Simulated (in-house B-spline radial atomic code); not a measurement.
A calculation on Np XIX (Np18+): its settings, and results tabulated from the run. Level of theory: Dirac-Hartree-Fock, average of configuration, Fermi nucleus of rms radius 5.74355 fm; calculated with an all-electron radial atomic-structure program (B-spline basis).

Command:
```bash
python run_scf.py task.json out
```
Settings (nuclear radius in fm, mass in u):
```
Z                93
configuration    [Xe] 4f14 5d7
hamiltonian      dirac
method           hf
spin_polarised   False
nucleus          fermi
rms_radius       5.74355
atomic_mass      237.04817
speed_of_light   137.035999084
```

Output (hartree, bohr):
```
 radial grid: 62 intervals, B-splines of order 8, outer radius 7.754 bohr

 iter        energy (Eh)    residual
    1      -28695.235852    2.17e+00
    2      -28735.345639    1.11e+00
    3      -28743.887815    3.00e-01
    4      -28744.506174    8.17e-02
    5      -28744.547972    3.45e-02
    6      -28744.557742    3.32e-03
    7      -28744.557799    2.48e-04
    8      -28744.557799    1.12e-05
    9      -28744.557799    4.83e-07

 total energy                    -28744.55780
 kinetic                           35353.7800
 electron-nucleus                 -73324.3289
 electron-electron                  9225.9911

 first-order corrections (not in the total)
   Gaunt                            43.6627
   retardation                      -4.5958
   frequency dependence             -1.0591
   self-energy                      35.4991
   Uehling                          -9.0025
   Wichmann-Kroll                    0.4852
   recoil                            0.0377

 orbital      occ     eigenvalue          <r>       <r^2>       <1/r>       <r^4>       r_max    small
 1s1/2      2.000     -4406.4943    0.0134398 0.000254095     124.821 1.85315e-07    0.007974  1.31e-01
 2s1/2      2.000      -844.2679    0.0555904  0.00373381     31.6442 2.49918e-05     0.04775  3.09e-02
 2p1/2      2.000      -813.9150    0.0450052  0.00257251     31.5659 1.43117e-05     0.03403  3.10e-02
 2p3/2      4.000      -665.3078    0.0553306  0.00373294     23.0647  2.7447e-05     0.04305  2.61e-02
 3s1/2      2.000      -226.9156      0.14464   0.0241089     11.5161 0.000884848      0.1347  1.06e-02
 3p1/2      2.000      -213.1432     0.135926   0.0216754     11.4128 0.000751883      0.1248  1.06e-02
 3p3/2      4.000      -178.4376     0.154396   0.0277396      9.1735  0.00120837      0.1425  9.16e-03
 3d3/2      4.000      -156.7946     0.133261   0.0208469     9.05578 0.000767269      0.1097  9.01e-03
 3d5/2      6.000      -149.8471     0.138708   0.0224591     8.60761 0.000877919      0.1144  8.66e-03
 4s1/2      2.000       -69.5339     0.313832    0.111254     4.93126   0.0176984      0.2997  3.86e-03
 4p1/2      2.000       -63.2609     0.312097    0.110909     4.82134   0.0179927      0.2957  3.76e-03
 4p3/2      4.000       -54.0138     0.347006    0.136769     4.07921   0.0272113      0.3293  3.26e-03
 4d3/2      4.000       -43.9945     0.343583    0.135976     3.89252   0.0284245      0.3173  3.03e-03
 4d5/2      6.000       -42.2836     0.354162    0.144232     3.73663   0.0318694      0.3271  2.90e-03
 5s1/2      2.000       -25.5168     0.643479    0.461288     2.21986    0.292991      0.6177  1.28e-03
 5p1/2      2.000       -22.8753     0.663251    0.491736     2.12656    0.336651      0.6328  1.20e-03
 5p3/2      4.000       -20.4901     0.726436    0.588802     1.87166    0.479229      0.6961  1.05e-03
 4f5/2      6.000       -29.0962     0.341296    0.135751      3.4715   0.0322178      0.2778  2.55e-03
 4f7/2      8.000       -28.6502     0.346425    0.139694     3.41321   0.0340024      0.2821  2.50e-03
 5d3/2      2.800       -16.5205     0.780424     0.68421     1.70695    0.662813      0.7377  9.08e-04
 5d5/2      4.200       -16.1304     0.800343    0.718955     1.65321    0.729707      0.7576  8.71e-04

 Slater integrals (Eh)
   F0(5p1/2,5p1/2)               1.351841
   F0(5p1/2,5p3/2)               1.286914
   G2(5p1/2,5p3/2)               0.662787
   F0(5p1/2,5d3/2)               1.234017
   G1(5p1/2,5d3/2)               0.775710
   F0(5p1/2,5d5/2)               1.214337
   G3(5p1/2,5d5/2)               0.468626
   F0(5p3/2,5p3/2)               1.234040
   F2(5p3/2,5p3/2)               0.670250
   F0(5p3/2,5d3/2)               1.188542
   F2(5p3/2,5d3/2)               0.636781
   G1(5p3/2,5d3/2)               0.807195
   G3(5p3/2,5d3/2)               0.515119
   F0(5p3/2,5d5/2)               1.171779
   F2(5p3/2,5d5/2)               0.625179
   G1(5p3/2,5d5/2)               0.787435
   G3(5p3/2,5d5/2)               0.502054
   F0(5d3/2,5d3/2)               1.148900
   F2(5d3/2,5d3/2)               0.614655
   F0(5d3/2,5d5/2)               1.134170
   F2(5d3/2,5d5/2)               0.606787
   G2(5d3/2,5d5/2)               0.604821
   G4(5d3/2,5d5/2)               0.417118
   F0(5d5/2,5d5/2)               1.120237
   (list cut)
```


For the Dirac Hamiltonian the kinetic term is c α·p + (β - 1)c².

Time and hardware: a run of the calculation behind this took 2 s of wall time on one thread (processor not recorded).
